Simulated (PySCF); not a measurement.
Small edits and their spectra

Starting compound: `C=C1C=CO[SiH2]1`, C₄H₆OSi.

¹H NMR (500 MHz, computed): δ 6.81 (d, 1H), 6.21 (br s, 1H), 6.12 (d, 1H), 5.56 (br s, 1H), 5.30 (s, 2H). ¹³C{¹H} NMR (computed): δ 162.6 (CH), 151.7 (C), 126.2 (CH2), 120.2 (CH).

[PySCF 2.14.0 with density-fitted response routines: shieldings: GIAO PBE0/pcSseg-1; GFN2-xTB structure; a single conformation; no solvent model; equivalent nuclei averaged; relativity neglected]

Scale: TMS for ¹H (σref 31.72) and ¹³C (σref 186.93) (reference shieldings calculated alike). Where no couplings were computed, multiplicities follow the n + 1 count of equivalent neighbours, and m marks all less simple cases (inequivalent or close neighbours, rings, F or P nearby). Shifts are as computed. Against solution values, carbons near 30 ppm lie about +3 ppm off and those near 130 ppm about +5 ppm; carbons on Cl a further +6 ppm. Of 1211 compounds with measured shifts, 218 miss one by over three times the rms of a fit or turn the order of signals round; such compounds aren't used in these exercises. Carbons bonded to Cl come out too deshielded.

(1) What are the spectra after this edit: H on C replaced by CH3, giving `C=C1[SiH2]OC=C1C`?

(2) What are the spectra after this edit: H on C replaced by Cl, giving `Cl/C=C1\C=CO[SiH2]1`?

(3) What are the spectra after this edit: CH2 inserted into a C-O bond, giving `C=C1C=CCO[SiH2]1`?

(4) What are the spectra after this edit: CH2 inserted into a Si-C bond, giving `C=C1C=CO[SiH2]C1`?

Answers

(1) ¹H NMR (500 MHz, computed): δ 6.72 (s, 1H), 5.97 (br s, 1H), 5.61 (br s, 1H), 5.30 (s, 2H), 1.86 (s, 3H). ¹³C{¹H} NMR (computed): δ 159.8 (CH), 153.2 (C), 124.9 (C), 123.2 (CH2), 12.0 (CH3).

(2) ¹H NMR (500 MHz, computed): δ 6.89 (d, 1H), 6.58 (d, 1H), 5.95 (s, 1H), 5.35 (s, 2H). ¹³C{¹H} NMR (computed): δ 163.4 (CH), 143.1 (C), 130.0 (CH), 114.7 (CH).

(3) ¹H NMR (500 MHz, computed): δ 6.62 (d, 1H), 5.94 (br s, 1H), 5.82 (m, 1H), 5.44 (br s, 1H), 5.29 (s, 2H), 4.92 (m, 2H). ¹³C{¹H} NMR (computed): δ 143.3 (C), 138.7 (CH), 137.9 (CH), 133.0 (CH2), 67.2 (CH2).

(4) ¹H NMR (500 MHz, computed): δ 6.47 (d, 1H), 5.54 (d, 1H), 5.16 (m, 1H), 5.15 (m, 2H), 5.03 (m, 1H), 1.93 (m, 2H). ¹³C{¹H} NMR (computed): δ 150.4 (CH), 143.9 (C), 118.6 (CH2), 114.2 (CH), 19.1 (CH2).

Timing: 5 timed runs behind this (PBE0/pcSseg-1 NMR shielding; inputs of 12 to 15 atoms) took 8.4 to 41 s of wall time each (median 26 s), on one thread of various AMD EPYC and Arm Neoverse processors. The hosts were shared, so the times are rough.
